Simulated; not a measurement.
Geometry optimisation, RKS PBE0-D4/cc-pVDZ.

Input file:

```yaml
crystal:
  periodic: [false, false, false]
  atoms:
    - { symbol: B, position_ang: [-0.69217, 1.3868, -0.15152] }
    - { symbol: C, position_ang: [-0.03215, 0.16764, 0.09949] }
    - { symbol: "N", position_ang: [1.35829, -0.06161, -0.0992] }
    - { symbol: "N", position_ang: [-0.66953, -0.98792, 0.63617] }
    - { symbol: H, position_ang: [-1.18825, 2.42043, -0.15674] }
    - { symbol: H, position_ang: [1.80793, 0.70641, -0.57745] }
    - { symbol: H, position_ang: [1.54422, -0.93622, -0.57842] }
    - { symbol: H, position_ang: [-1.22848, -0.77837, 1.45662] }
    - { symbol: H, position_ang: [-0.00973, -1.72591, 0.84005] }
basis:
  gaussian: { orbitals: cc-pVDZ }
hamiltonian:
  xc: pbe0
  dispersion: d4
relax:
  f_tol: 0.015
  max_steps: 40
```

Run as:

```bash
$ dft run input.yaml --threads 1 --pin off --max-ram 2048MiB --backend cpu --events-out ev --progress --plain --runs-dir out
```

Problem. Where does it end, and by what steps?

Solution. The run converged. After 10 steps the energy has fallen by 0.326 eV; H9 moved furthest, 0.81 Å.

```json
{"step": "0", "energy less start (eV)": "0.0000", "largest force component (eV/Å)": "1.203", "accepted": "yes"}
{"step": "1", "energy less start (eV)": "-0.0974", "largest force component (eV/Å)": "0.459", "accepted": "yes"}
{"step": "2", "energy less start (eV)": "-0.1353", "largest force component (eV/Å)": "1.154", "accepted": "yes"}
{"step": "3", "energy less start (eV)": "-0.2608", "largest force component (eV/Å)": "0.351", "accepted": "yes"}
{"step": "4", "energy less start (eV)": "-0.3002", "largest force component (eV/Å)": "0.529", "accepted": "yes"}
{"step": "5", "energy less start (eV)": "-0.3206", "largest force component (eV/Å)": "0.221", "accepted": "yes"}
{"step": "6", "energy less start (eV)": "-0.2886", "largest force component (eV/Å)": "0.678", "accepted": "no"}
{"step": "7", "energy less start (eV)": "-0.3253", "largest force component (eV/Å)": "0.094", "accepted": "yes"}
{"step": "8", "energy less start (eV)": "-0.3260", "largest force component (eV/Å)": "0.070", "accepted": "yes"}
{"step": "9", "energy less start (eV)": "-0.3259", "largest force component (eV/Å)": "0.122", "accepted": "no"}
{"step": "10", "energy less start (eV)": "-0.3262", "largest force component (eV/Å)": "0.009", "accepted": "yes"}
```

```xyz
9
Properties=species:S:1:pos:R:3
B -0.606 1.344 0.026
C 0.046 0.097 0.162
N 1.377 -0.145 -0.263
N -0.521 -1.074 0.718
H -1.138 2.396 -0.095
H 1.862 0.706 -0.538
H 1.397 -0.811 -1.038
H -1.509 -0.969 0.934
H -0.018 -1.353 1.563
```

Whether the end is a true minimum wasn't checked by a vibrational analysis.

Run time: 54 s on 1 thread of Intel(R) Xeon(R) Processor @ 2.70GHz, with other jobs on the host, peak memory 0.15 GiB.
